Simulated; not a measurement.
Total energies of C₃H₇ClZn, SMILES `C[CH](C)[Zn][Cl]`.

| atom | x (Å) | y (Å) | z (Å) |
| --- | --- | --- | --- |
| C1 | -0.9964 | -0.9904 | -0.0724 |
| C2 | 0.3373 | -0.2589 | 0.0381 |
| C3 | 0.4840 | 0.7950 | -1.0547 |
| Zn4 | 0.6150 | 0.4917 | 1.8204 |
| Cl5 | 0.9155 | 1.3042 | 3.7489 |
| H6 | -1.0959 | -1.7955 | 0.6598 |
| H7 | -1.8451 | -0.3141 | 0.0652 |
| H8 | -1.1058 | -1.4388 | -1.0683 |
| H9 | 1.1432 | -0.9928 | -0.0814 |
| H10 | 1.4597 | 1.2867 | -1.0358 |
| H11 | -0.2789 | 1.5749 | -0.9741 |
| H12 | 0.3673 | 0.3378 | -2.0457 |

Total charge 0; spin multiplicity 1. For Zn the d shell is correlated and the shells below it are frozen. Scalar relativity is left out up to krypton. The structure was optimised at the PBE0-D4/def2-TZVP level. It is one conformer, not always the lowest. Basis def2-TZVPP.

RPA on PBE orbitals: Hartree–Fock energy of these orbitals -2355.00985 Eh, correlation -1.84307 Eh (frozen core).

```json
{"functional": "revPBE", "energy without D4 (Eh)": "-2357.99719", "D4 term (kJ/mol)": "-72.7"}
{"functional": "PBE-QIDH", "energy without D4 (Eh)": "-2357.34784", "D4 term (kJ/mol)": "–"}
```

Q: Give the same for LDA (SPW92), PBE, BLYP, r2SCAN, B97M-V, PBE0, B3LYP, r2SCANh, r2SCAN0, HSE06 (plane-wave form), BHLYP, CAM-B3LYP, LC-ωPBE, ωB97X-V, ωB97M-V, B2PLYP. (Estimate.)

A: Computed: 
| functional | energy without D4 (Eh) | D4 term (kJ/mol) |
| --- | --- | --- |
| LDA (SPW92) | -2352.72829 | – |
| PBE | -2357.61334 | -23.2 |
| BLYP | -2358.24824 | -50.9 |
| r2SCAN | -2358.12092 | -6.0 |
| B97M-V | -2357.76858 | – |
| PBE0 | -2357.69181 | -19.7 |
| B3LYP | -2358.31375 | -37.2 |
| r2SCANh | -2358.09992 | -6.3 |
| r2SCAN0 | -2358.07044 | -7.0 |
| HSE06 (plane-wave form) | -2357.67487 | -18.3 |
| BHLYP | -2358.11935 | -28.2 |
| CAM-B3LYP | -2358.29485 | -19.9 |
| LC-ωPBE | -2357.81424 | – |
| ωB97X-V | -2357.97031 | – |
| ωB97M-V | -2358.04782 | – |
| B2PLYP | -2357.71414 | – |

B3LYP takes the VWN-RPA correlation (the form of Gaussian; ORCA's B3LYP/G). HSE06 is the plane-wave form, built on full-range PBE exchange. The double hybrids freeze the cores in their second-order part.

LC-ωPBE has ω = 0.4 bohr⁻¹.

Wall times of runs on this molecule (12 atoms): LC-wPBE/def2-TZVPP single point, 3.2 s; PBE0-D4/def2-TZVPP single point, 3.6 s; B97M-V/def2-TZVPP single point, 8 s; wB97M-V/def2-TZVPP single point, 12 s; PBE0-D4/def2-TZVP relaxation, 24 s; PBE0-D4/def2-TZVP vibrational analysis, 3.1 min. They ran on 4 threads of Intel Xeon Platinum 8488C. The hosts were shared, so the times are rough. The program was a development build.
